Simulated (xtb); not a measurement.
xtb input:

```bash
xtb mol.xyz --gfn 2 --ohess tight --chrg 1 --uhf 0
```
mol.xyz:
```
16

C     -1.56610241    -0.82808518    -0.39716593
C     -0.38602219     0.01825263     0.25924766
C     -0.34823933     1.45413189    -0.44857859
C      0.89811417    -0.65749403     0.08471268
O      1.93623894     0.02552549     0.76663415
H     -2.49622396    -0.30552614    -0.22987336
H     -1.58696571    -1.78430522     0.16937009
H     -1.42221565    -0.99744870    -1.44285667
H     -0.59668782     0.18000702     1.29254461
H     -0.15866434     1.37846035    -1.51523910
H      0.37885071     2.07226818    -0.00276196
H     -1.33075891     1.90200460    -0.34577116
H      0.89469223    -1.71107237     0.54754074
H      1.23254542    -0.81046027    -1.01763974
H      2.79357637    -0.47125909     0.63114273
H      1.76054921     0.39373089     1.67340426
```

**Question.** What final total energy does it print?

**Answer.** -17.76653 Eh (GFN2-xTB).
